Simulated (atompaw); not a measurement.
**Building the PAW (atompaw) potential for Th (PBE, scalar-relativistic).**

| Property | Result |
| --- | --- |
| Element | Th (Z = 90) |
| Generator | atompaw 4.2.0.5 |
| Type | PAW |
| Functional | PBE |
| Relativity | scalar-relativistic |
| Frozen core | [Xe] 4f14 5d10 |
| Valence charge | 12 |
| Reference configuration | 5f0 6s2 6p6 6d3 7s1 7p0 |
| Partial waves | 6s (bound): rc 2.55 bohr; 7s (bound): rc 2.80 bohr; 6p (bound): rc 2.75 bohr; 7p (bound, empty): rc 2.80 bohr; 6d (bound): rc 2.80 bohr; 6d channel at 0.1 Ry: rc 2.80 bohr; 5f (bound, empty): rc 2.80 bohr; 5f channel at 1.95 Ry: rc 2.80 bohr |
| Local potential | ultrasoft scheme with l = 4 at 0 Ry, radius 2.20 bohr |
| Core correction | smooth core density matched at 1.55 bohr |
| Augmentation charge | gaussian compensation charge, radius 2.75 bohr; PAW radius 2.80 bohr; waves and projectors: modrrkj vanderbiltortho |

All-electron outer shells of the reference configuration (PBE, scalar-relativistic, ld1.x):

| shell | level (eV) | outermost node (bohr) | outermost maximum (bohr) |
| --- | --- | --- | --- |
| 5p | -189.51 | 0.42 | 0.73 |
| 5d | -89.83 | 0.44 | 0.83 |
| 6s | -44.85 | 0.81 | 1.42 |
| 6p | -22.40 | 0.93 | 1.69 |
| 7s | -4.03 | 1.82 | 3.58 |
| 5f | -2.83 | 0.46 | 1.15 |
| 6d | -2.52 | 1.13 | 2.46 |
| 7p | -1.08 | 2.29 | 5.08 |

(1) Does the generator finish with these settings?

## Answers

(1) No. atompaw 4.2.0.5 stopped with "atompaw: The overlap operator has at least one negative eigenvalue!": the overlap operator built from these waves and projectors is not positive definite.

The atompaw run behind this lasted 21 s of wall time on one thread (processor not recorded).
